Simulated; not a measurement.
The numbers below are computed, except where a source is named.
Species: Rn+. Configuration: [Hg] 6p4.5 7s0.5 (fractional occupations, a model configuration).

Code: a radial shooting solver on a logarithmic mesh with Libxc functionals. Model: Dirac Kohn-Sham, BLYP, spin-unpolarised, spherical densities, finite nucleus; open shells fill j = l - 1/2 first; Fermi nuclear charge, rms radius 5.6915 fm.

Energy parts (eV):
part                       energy
total                  -642531.42
kinetic                 761160.61
electron-nucleus      -1635934.44
Hartree                 243808.54
exchange-correlation    -11566.12

Orbitals (lengths in bohr, moments of r in powers of bohr; <r^-3> diverges for s and p1/2; r(max) is where P^2 peaks):
orbital,occ.,eigenvalue (eV),<1/r>,<r^-3>,r(max),<r>,small-component weight
1s1/2,2,-98374.73,109.2,-,0.009126,0.01505,1.09e-01
2s1/2,2,-17906.86,27.24,-,0.05366,0.06253,2.53e-02
2p1/2,2,-17239.67,27.21,-,0.03889,0.05102,2.55e-02
2p3/2,4,-14488.51,21.08,27710,0.04707,0.06045,2.21e-02
3s1/2,2,-4398.900,9.968,-,0.1511,0.1626,8.60e-03
3p1/2,2,-4093.836,9.883,-,0.1403,0.1532,8.56e-03
3p3/2,4,-3471.636,8.274,6675,0.1568,0.1703,7.57e-03
3d3/2,4,-2972.498,8.176,1179,0.1212,0.1475,7.46e-03
3d5/2,6,-2842.208,7.830,940.7,0.1257,0.1526,7.20e-03
4s1/2,2,-1056.375,4.253,-,0.3380,0.3566,3.03e-03
4p1/2,2,-921.4959,4.145,-,0.3347,0.3563,2.93e-03
4p3/2,4,-765.0715,3.589,1690,0.3674,0.3916,2.55e-03
4d3/2,4,-545.8342,3.400,274.7,0.3569,0.3924,2.34e-03
4d5/2,6,-516.6911,3.279,213.8,0.3666,0.4034,2.25e-03
4f5/2,6,-230.4805,2.975,49.66,0.3185,0.4044,1.90e-03
4f7/2,8,-223.4382,2.929,46.84,0.3229,0.4102,1.86e-03
5s1/2,2,-211.4315,1.822,-,0.7207,0.7695,8.84e-04
5p1/2,2,-162.4677,1.706,-,0.7487,0.8112,7.95e-04
5p3/2,4,-129.7081,1.502,350.5,0.8226,0.8955,6.70e-04
5d3/2,4,-59.4097,1.250,42.68,0.9206,1.057,4.83e-04
5d5/2,6,-54.9773,1.205,32.58,0.9476,1.091,4.55e-04
6s1/2,2,-31.9566,0.7131,-,1.637,1.831,1.76e-04
6p1/2,2,-20.0818,0.6061,-,1.848,2.131,1.28e-04
6p3/2,2.5,-15.9991,0.5277,41.94,2.078,2.414,9.93e-05
7s1/2,0.5,-6.4920,0.2631,-,4.250,4.767,2.69e-05

The highest occupied level is 7s1/2 at -6.492 eV. Summed over all electrons, <r^2> = 73.12 bohr^2, which gives a Langevin (diamagnetic) susceptibility term of -57.9 x 10^-6 cm^3/mol. The electron density at the nucleus is 3.761e+06 e/bohr^3.

Timing: the calculation behind this took 0.1 s (wall time) on one thread (processor not recorded).
